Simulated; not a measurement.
System: C$_{2}$H$_{6}$ (charge +1, doublet). It need not be the lowest isomer of its formula. 
Structure (B3LYP-D3(BJ)/def2-TZVP minimum search):
SMILES: [CH3+].[CH3]
```xyz
8

C     -0.0006    -0.0015     0.9919
C      0.0006     0.0015    -0.9919
H      1.0753     0.0025     1.1337
H     -0.5423     0.9279     1.1342
H     -0.5349    -0.9357     1.1313
H      0.5349     0.9357    -1.1313
H     -1.0753    -0.0025    -1.1337
H      0.5423    -0.9279    -1.1342
```
Charge +1, spin multiplicity 2.

Basis-set convergence of Hartree-Fock and CCSD(T) correlation energies (hartree) with the program. Valence correlation only, unless marked. UHF or UKS for open shells. Spin-orbit coupling is left out. Non-relativistic.

```json
[
 {"basis": "def2-SVPD", "functions": "88", "E(HF)": "-78.79568", "E(corr, CCSD(T))": "-0.31484"},
 {"basis": "def2-TZVPPD", "functions": "176", "E(HF)": "?", "E(corr, CCSD(T))": "?"}
]
```

Question: Complete the blanks.

Answer: 
- def2-TZVPPD, E(HF): -78.88753
- def2-TZVPPD, E(corr, CCSD(T)): -0.36221
